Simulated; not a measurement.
Values are calculated unless marked as measured or tabulated.
All-electron atom: the astatine ion At2+ in [Hg] 6p3. Code: a radial shooting solver on a logarithmic mesh with Libxc functionals. Model: scalar-relativistic Kohn-Sham, r2SCAN, spin-polarised, spherical densities, finite nucleus; open shells are filled with parallel spins first (spin-orbit coupling, left out, can overturn this in heavy ions); meta-GGA in the generalised Kohn-Sham scheme; Fermi nuclear charge, rms radius 5.5391 fm.

X-ray form factor f0, the Fourier transform of the density (f0(0) = 83):

sin(theta)/lambda (1/angstrom)  f0 (electrons)
0.05                                    82.028
0.1                                     79.387
0.15                                    75.713
0.2                                     71.654
0.25                                    67.629
0.3                                     63.821
0.4                                     56.960
0.5                                     51.025
0.6                                     45.944
0.8                                     37.932
1                                       31.824
1.25                                    25.773
1.5                                     21.193
2                                       15.834

Timing: the calculation behind this took 0.2 s (wall time) on one thread (processor not recorded).
